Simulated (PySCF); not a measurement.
Bonds: Cu1-C2 1.858 Å, C2-N3 1.166 Å, N3-C4 1.406 Å. Cu1 carries H8; C4 carries H5, H6, H7.

Geometry: PBE0-D3(BJ)/def2-SVP; GIAO shifts from PySCF 2.14.0 with density-fitted response routines, gas phase, non-relativistic, averaged over equivalent atoms.

At PBE0/pcSseg-1 (pcSseg-2 on Cu) (144 basis functions, 12 s wall time on 1 thread of an Arm Neoverse V1, shared host):
```tsv
atoms	δ (ppm)
C2	146.4
C4	25.8
N3	159.1
H5/H6/H7	3.20
H8	1.02
```

Scale: ¹³C (184.41 ppm), ¹H (31.27 ppm) against TMS; ¹⁵N (265.67 ppm) vs NH3 (reference shieldings calculated alike).

Predict the values at B3LYP/pcSseg-1 (pcSseg-2 on Cu) on the same geometry.

Answers


| atoms | δ at B3LYP/pcSseg-1 (pcSseg-2 on Cu) | change |
| --- | --- | --- |
| C2 | 145.1 | -1.3 |
| C4 | 25.6 | -0.2 |
| N3 | 159.4 | +0.3 |
| H5/H6/H7 | 3.20 | +0.00 |
| H8 | 0.88 | -0.14 |

Shifts are taken against calculated references (same method and geometry level): TMS for ¹³C (σref 179.24) and ¹H (σref 31.38); ¹⁵N (σref 263.54) vs NH3.

The largest change is at C2 (carbon bonded to Cu, N). Cost: 144 basis functions, 9.4 s wall time on 1 thread of an Arm Neoverse V1, shared host.

Experimental scales use liquid or dissolved standards, which lie at an offset from isolated NH3 (liquid NH3: subtract about 20 ppm). Unscaled 15N shifts of sp2 nitrogen come out 20 to 40 ppm too high even then.
